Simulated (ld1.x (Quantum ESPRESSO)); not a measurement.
# Building the PAW potential for bismuth (Bi) (PBE, scalar-relativistic).

ld1.x (Quantum ESPRESSO) 7.5 was run on this input:

```
&input
   title='Bi', zed=83., rel=1, dft='PBE', iswitch=3,
   config='[Xe] 4f14 5d10 6s2 6p3',
   nld=4, rlderiv=2.70, eminld=-13.0, emaxld=5.0, deld=0.04
 /
 &inputp
   pseudotype=3, lpaw=.true., tm=.true., lloc=-1, rcloc=0.50,
   nlcc=.true.,
   which_augfun='BG', rmatch_augfun=0.45,
   file_pseudopw='Bi.UPF', file_wfcaegen='ae.wfc', file_wfcncgen='nc.wfc', file_beta='beta', file_chi='chi', file_wfcusgen='us.wfc'
 /
8
6S  1  0   2.00   0.00  1.40  1.90  0.0
6S  1  0   0.00  -0.55  1.40  1.90  0.0
6P  2  1   3.00   0.00  2.20  2.50  0.0
6P  2  1   0.00   0.20  2.20  2.50  0.0
5D  3  2  10.00   0.00  1.35  1.65  0.0
5D  3  2   0.00   0.45  1.35  1.65  0.0
4F  4  3  14.00   0.00  0.40  0.45  0.0
4F  4  3   0.00  -7.40  0.40  0.45  0.0
 &test
   configts(1)='4f14 5d10 6s2 6p3'
 /
```

Command:

```bash
ld1.x < Bi.in > Bi.out
```

Output (shortened: banner, matrices, multipoles, cross overlaps and the repeated all-electron block are left out):

```
[... start of the log left out ...]
     s(4D/4D) =  1.000000  <r> =   0.4225  <r2> =    0.2059  r(max) =   0.3795
     s(4F/4F) =  1.000000  <r> =   0.4410  <r2> =    0.2322  r(max) =   0.3434
     s(5D/5D) =  1.000000  <r> =   1.2346  <r2> =    1.7660  r(max) =   1.0316
     s(6S/6S) =  1.000000  <r> =   2.1725  <r2> =    5.3476  r(max) =   1.8798
     s(6P/6P) =  1.000000  <r> =   3.0603  <r2> =   10.8777  r(max) =   2.4441

     ------------------------ End of All-electron run ------------------------

     --------------------- Generating PAW atomic setup --------------------

      Generating local potential from pseudized AE potential:
      Matching radius rcloc =   0.5000

      Local pseudo, rcloc= 0.500 Estimated cut-off energy=    97.49 Ry

      Computing core charge for nlcc:

       r > 0.25 : true rho core
       r < 0.25 : rho core = a sin(br)/r    a= 267.15  b=   8.59

      Integrated core pseudo-charge :  32.95
      Wfc-us  6S rcutus= 1.880  Estimated cut-off energy=    12.60 Ry
      Wfc-us  6S rcutus= 1.880  Estimated cut-off energy=    13.30 Ry
      Wfc-us  6P rcutus= 2.475  Estimated cut-off energy=    12.24 Ry
      Wfc-us  6P rcutus= 2.475  Estimated cut-off energy=    13.14 Ry
      Wfc-us  5D rcutus= 1.659  Estimated cut-off energy=    43.16 Ry
      Wfc-us  5D rcutus= 1.659  Estimated cut-off energy=    67.59 Ry
      Wfc-us  4F rcutus= 0.452  Estimated cut-off energy=   760.94 Ry
      l=   3 integral=    0.000006056 r(ikk)     0.531878283

 %%%%%%%%%%%%%%%%%%%%%%%%%%%%%%%%%%%%%%%%%%%%%%%%%%%%%%%%%%%%%%%%%%%%%%%%%%%%%%
     Error in routine compute_chi (1):
     chi too large beyond r_c
 %%%%%%%%%%%%%%%%%%%%%%%%%%%%%%%%%%%%%%%%%%%%%%%%%%%%%%%%%%%%%%%%%%%%%%%%%%%%%%

     stopping ...
```

The run stopped because the function χ = (ε − T − V_loc)φ does not vanish beyond the cutoff radius.

The run took about 0.11 s on one core of a shared server CPU.
